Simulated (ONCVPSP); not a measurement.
# Transferability test, ONCV potential for Pa

protactinium, optimised norm-conserving Vanderbilt (ONCV), made with ONCVPSP 4.0.1 (LDA (Perdew-Zunger), scalar-relativistic). Core [Xe] 4f14 5d10, reference 5f2 6s2 6p6 6d1.5 7s1.5. Waves: 6s+7s: rc 2.75 bohr, ncon 4, nbas 8, qcut 5.7 1/bohr, 2 projectors; 6p: rc 2.95 bohr, ncon 4, nbas 9, qcut 5.9 1/bohr, 2 projectors, debl 1.6 Ha; 6d: rc 3.95 bohr, ncon 3, nbas 8, qcut 3.6 1/bohr, 2 projectors, debl 2 Ha; 5f: rc 1.25 bohr, ncon 4, nbas 8, qcut 7.9 1/bohr, 1 projector. Local part: polynomial inside 1.20 bohr (lpopt 5, dvloc0 1 Ha). Core correction: Teter function, fcfact 5.25, rcfact 1.75.

Energies are relative to the spin-unpolarised reference configuration 5f2 6s2 6p6 6d1.5 7s1.5; without spin polarisation the order of configurations can differ from experiment.

| valence configuration | charge | ΔE all-electron (eV) | error AE − PS (meV) |
| --- | --- | --- | --- |
| 5f2 6s2 6p6 6d1 7s2 | 0 | -0.928 | -0.3 |
| 5f2 6s2 6p6 6d1 7s0 | +2 | 17.995 | -21 |
| 5f3 6s2 6p6 6d0 7s1 | +1 | 6.238 | -77 |

(1) What are ΔE and the potential's error for 5f2 6s2 6p6 6d1 7s1?

Levels in the configuration 5f2 6s2 6p6 6d1 7s2:

```json
{"level": "5f", "all-electron (eV)": "-2.495", "pseudo (eV)": "-2.482"}
{"level": "6s", "all-electron (eV)": "-45.902", "pseudo (eV)": "-45.885"}
{"level": "6p", "all-electron (eV)": "-22.525", "pseudo (eV)": "-22.525"}
{"level": "6d", "all-electron (eV)": "-2.506", "pseudo (eV)": "-2.511"}
{"level": "7s", "all-electron (eV)": "-4.325", "pseudo (eV)": "-4.324"}
```

Note: ghosts flagged at negative energy: s at -174.5 eV, p at -19.9 eV; GHOST(+) flagged for d at 122.9 eV, d at 246.8 eV. A true bound ghost makes a file unfit for plane-wave use.

Results:

(1) ΔE = 5.878 eV all-electron; the error (AE − PS) is -4.5 meV.

Time and hardware: the ONCVPSP run behind this needed 6 s of wall time on one thread (processor not recorded).
